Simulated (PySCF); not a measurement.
Computed data sheet: (F2In-mu-Cl)2, Cl2F4In2

Compound: (F2In-mu-Cl)2.
Z-matrix (Å and degrees, PBE0-D3(BJ)/def2-SVP geometry), rows numbered from 1:
```
In
F   1  1.9352
F   1  1.9349  2  128.63
Cl  1  2.5151  2  109.41  3   131.60
In  4  2.5175  1   91.06  2   107.51
F   5  1.9350  4  109.30  1  -106.84
F   5  1.9352  4  106.91  1   110.00
Cl  5  2.5133  4   88.95  1     0.07
```

PBE0-D3(BJ)/def2-SVP geometry optimisation, gas phase, def2 core potentials past Kr (PySCF):

```
Rotational constants A, B, C : 1.127, 0.341, 0.336 GHz
```

CAM-B3LYP/def2-SVPD ground state, ΔSCF and vertical TDDFT (core frozen in the response) (PySCF):

```
Dipole moment                            : 0.01 D
HOMO energy                              : -12.38 eV
LUMO energy                              : -2.83 eV
HOMO–LUMO gap                            : 9.55 eV
Lowest singlet excitation                : 6.22 eV (199 nm, f = 0.000)
Lowest triplet excitation (Tamm–Dancoff) : 5.88 eV
Static isotropic polarisability          : 86.5 au
Vertical ionisation energy               : 13.30 eV
Vertical electron affinity               : 2.12 eV
```

From KT2/pcSseg-1 (def2-TZVP on In) ground state and GIAO shieldings (PySCF):

```
Isotropic shieldings of nuclei other than C and H, by class : 298 (F2/F3/F6/F7), 799 (Cl4/Cl8) ppm
```

Monoisotopic mass from the formula: 375.7391 u.

In wavenumbers S1 is 50200 cm⁻¹ (1 eV = 8065.54 cm⁻¹). The largest Löwdin shares of the LUMO are 0.23 on In1, 0.23 on In5, 0.12 on Cl8 and 0.12 on Cl4. The rotational constants are those of a nearly prolate symmetric top. With B = h/(8π²I), that is 505.379 GHz u Å² over I, the principal moments of inertia are 448.5, 1481.5 and 1502.9 u Å² (most abundant isotopes).

Atoms past krypton carry effective core potentials; spin–orbit coupling is left out. Atoms bound to In lack the heavy atom's spin–orbit term in their shielding, so their NMR values are less reliable.

One conformer stands for the species.

Wall-clock times with 8 atoms in the input: KT2/pcSseg-1 In:def2-TZVP NMR shielding, 55 s; PBE0-D3(BJ)/def2-SVP geometry optimisation, 6.2 min; TDDFT CAM-B3LYP/def2-SVPD, 7.2 min. They ran on one thread of Arm Neoverse V1. This isn't a like-for-like benchmark. The hosts were shared, so the times are rough.
